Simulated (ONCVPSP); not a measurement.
**PBE ONCV dataset for uranium, fully relativistic all-electron reference.**

Input for ONCVPSP 4.0.1:

```
# ATOM AND REFERENCE CONFIGURATION
# atsym  z   nc   nv     iexc    psfile
  U 92.00   13    5        4      upf
#
#   n    l    f
    1    0    2.00
    2    0    2.00
    2    1    6.00
    3    0    2.00
    3    1    6.00
    3    2   10.00
    4    0    2.00
    4    1    6.00
    4    2   10.00
    4    3   14.00
    5    0    2.00
    5    1    6.00
    5    2   10.00
    5    3    3.00
    6    0    2.00
    6    1    6.00
    6    2    1.00
    7    0    2.00
#
# PSEUDOPOTENTIAL AND OPTIMIZATION
# lmax
    3
#
#   l,   rc,      ep,       ncon, nbas, qcut
    0    2.55    0.00    3    8    5.00
    1    2.40    0.00    4    8    5.40
    2    3.25    0.00    4    9    5.70
    3    0.45    0.00    3    7   21.30
#
# LOCAL POTENTIAL
# lloc, lpopt,  rc(5),   dvloc0
    4    2    0.40   -1.00
#
# VANDERBILT-KLEINMAN-BYLANDER PROJECTORs
# l, nproj, debl
    0    2    2.10
    1    1    3.80
    2    3    2.20
    3    2    2.70
#
# MODEL CORE CHARGE
# icmod, fcfact, rcfact
    1    0.50    0.00
#
# LOG DERIVATIVE ANALYSIS
# epsh1, epsh2, depsh
   -3.00    5.00    0.02
#
# OUTPUT GRID
# rlmax, drl
    6.00    0.01
#
# TEST CONFIGURATIONS
# ncnf
    4
# nvcnf
#   n    l    f
    5
    5    3    3.00
    6    0    2.00
    6    1    6.00
    6    2    1.00
    7    0    1.00
#
    5
    5    3    3.00
    6    0    2.00
    6    1    6.00
    6    2    1.00
    7    0    0.00
#
    5
    5    3    3.00
    6    0    2.00
    6    1    6.00
    6    2    0.00
    7    0    0.00
#
    5
    5    3    3.00
    6    0    2.00
    6    1    6.00
    6    2    2.00
    7    0    1.00
#
```

Command:

```bash
oncvpspr.x < U.dat > U.out
```

The program printed (shortened: citation, most of the input echo, consistency checks and plot data are left out):

```
[... start of the log left out ...]
    Energy error per electron        Cutoff
         Ha          eV             Ha
         0.01000     0.27211        4.96
         0.00100     0.02721        6.54
         0.00010     0.00272       10.52
         0.00001     0.00027       12.65

Calculating optimized projector #   3

 for l=   2

    Fraction of norm inside rc  0.192707
    Optimizing pswf for qcut=   5.69 a_B^-1,  ecut=  16.21 Ha
    Residual kinetic energy error=  3.03D-05 Ha

    Energy error per electron        Cutoff
         Ha          eV             Ha
         0.01000     0.27211        7.40
         0.00100     0.02721        9.14
         0.00010     0.00272       14.60
         0.00001     0.00027       21.69

   Wellstate for l =  3  n =  6 kap= -4
     eigenvalue =   2.5946
     asymptotic potential =   3.0946
     half-point radius =  2.1698

Calculating optimized projector #   1

 for l=   3

    Fraction of norm inside rc  0.032249
    Optimizing pswf for qcut=  21.28 a_B^-1,  ecut= 226.51 Ha
    Residual kinetic energy error=  8.11D+00 Ha
 ERROR pspot:  first pseudo wave function has node,          program will stop
 ERROR pspot: try changing psp parameters for this l
```

The run stopped because the optimised pseudo-wave of the first projector has a node, so the radial equation cannot be inverted for a potential.

The run took about 4.9 s on one core of a shared server CPU.
